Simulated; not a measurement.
The numbers below are computed, except where a source is named.
All-electron atom: the strontium ion Sr2+ in [Ar] 3d10 4s2 4p5.5 4f0.5 (fractional occupations, a model configuration). Code: a radial shooting solver on a logarithmic mesh with Libxc functionals. Model: Dirac Kohn-Sham, exchange-only PBE, spin-unpolarised, spherical densities, finite nucleus; open shells are shared between the two j in proportion to 2j + 1; Fermi nuclear charge, rms radius 4.224 fm.

Radial electron density D(r) = 4 pi r^2 rho(r):

r (bohr)  D(r) (e/bohr)
0.007135          16.07
0.00967           23.79
0.01311           32.93
0.01776           41.73
0.02426           47.28
0.03289           46.81
0.04457           42.02
0.06089           40.10
0.08252           47.35
0.1118            56.79
0.1516            52.90
0.2071            37.61
0.2806            34.37
0.3803            41.24
0.5196            33.44
0.7042            16.02
0.9543            8.120
1.293             6.951
1.767             4.037
2.395             1.169
3.246            0.1923
4.434           0.08724
6.009           0.08738
8.144           0.04896
11.04           0.01117
15.08         0.0005747

D(r) has 4 maxima, at r = 0.0276, 0.122, 0.396, 5.33 bohr, and minima at 0.0562, 0.253, 4.36 bohr, inside which lie 2.06, 11.05, 35.61 electrons.

The calculation behind this took 0.14 s of wall time on one thread (processor not recorded).
